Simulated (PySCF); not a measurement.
H8Al2N2, singlet, geometry from GFN2-xTB (such geometries of metal compounds can be far from the true shape).

Here is a job for PySCF.
```python
from pyscf import gto, scf, dft

mol = gto.Mole()
mol.atom = '''
    Al    1.399493   -0.054265   -0.082748
    Al   -1.401114    0.052967   -0.049454
    N     0.053378    1.372656    0.069067
    H     0.076608    2.174809   -0.560434
    H     0.079746    1.767903    1.014101
    H     2.233194   -0.072631    1.225117
    H     2.028186   -0.092765   -1.492921
    N    -0.051338   -1.371023    0.097289
    H    -0.089804   -2.185373   -0.515584
    H    -0.054429   -1.747634    1.050264
    H    -2.202497    0.097205    1.277850
    H    -2.064208    0.063927   -1.444270
'''
mol.basis = 'sto-3g'
mol.charge = 0
mol.spin = 0
mol.verbose = 4
mol.build()

mf = dft.RKS(mol)
mf.xc = 'm06l'
mf.kernel()
```

Question: What is the computed number of basis functions (M06L/STO-3G run with PySCF)?

Answer: 36

Question: What is the computed Mulliken (on the basis functions themselves) charges in atom order (M06L/STO-3G)?

Answer: Al1 0.81, Al2 0.81, N3 -0.63, H4 0.19, H5 0.18, H6 -0.28, H7 -0.27, N8 -0.63, H9 0.19, H10 0.18, H11 -0.28, H12 -0.27

Question: Estimate the HOMO energy that M06L/STO-3G returns for this input.

Answer: -3.86 eV

Question: What dipole moment does M06L/STO-3G give?

Answer: 0.59 D

Question: What nuclear repulsion energy does M06L/STO-3G give?

Answer: 219.4091 Eh
